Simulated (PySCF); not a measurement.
CH6ClNSi3, SMILES [SiH3][Si@@H]1N=C[Si@@H]1Cl. Heavy atoms are numbered as in [SiH3:1][Si@@H:2]1[N:3]=[CH:4][Si@@H:5]1[Cl:6]. Hydrogens are named by the atom that carries them.

Geometry: ωB97X-D3(BJ)/def2-SVP. The structure was generated by enumeration; whether it is a known compound was not checked.

All values below come from PBE/def2-TZVP (PySCF).

ESP charges are fitted to the potential on shells at 1.4 to 2.0 van der Waals radii. Atomic charges (e), one atom of each kind:

```
atom        Mulliken  Löwdin    IAO  meta-Löwdin  ESP fit
----------  --------  ------  -----  -----------  -------
Si1 (SiH3)      0.03    0.11   0.26         0.17    -0.03
Si2 (SiH)       0.17    0.07   0.42         0.35     0.44
N3             -0.21    0.02  -0.47        -0.39    -0.50
C4 (CH)        -0.09   -0.33  -0.22        -0.17     0.27
Si5 (SiH)       0.23   -0.10   0.57         0.47    -0.11
Cl6            -0.22    0.22  -0.30        -0.27    -0.10
H on Si1       -0.01   -0.02  -0.08        -0.05    -0.02
H on Si2       -0.01   -0.02  -0.08        -0.06    -0.07
H on C4         0.11    0.12   0.15         0.12     0.05
H on Si5        0.00   -0.02  -0.09        -0.06     0.04
```

Computed Mayer and Wiberg (Löwdin basis) orders of the bonds:
```json
[
 {"bond": "Si1–Si2", "Mayer": "0.94", "Wiberg": "1.14"},
 {"bond": "Si2–N3", "Mayer": "0.99", "Wiberg": "1.17"},
 {"bond": "N3–C4", "Mayer": "1.85", "Wiberg": "2.29"},
 {"bond": "Si2–Si5", "Mayer": "0.91", "Wiberg": "1.02"},
 {"bond": "C4–Si5", "Mayer": "0.91", "Wiberg": "1.10"},
 {"bond": "Si5–Cl6", "Mayer": "1.14", "Wiberg": "1.83"}
]
```
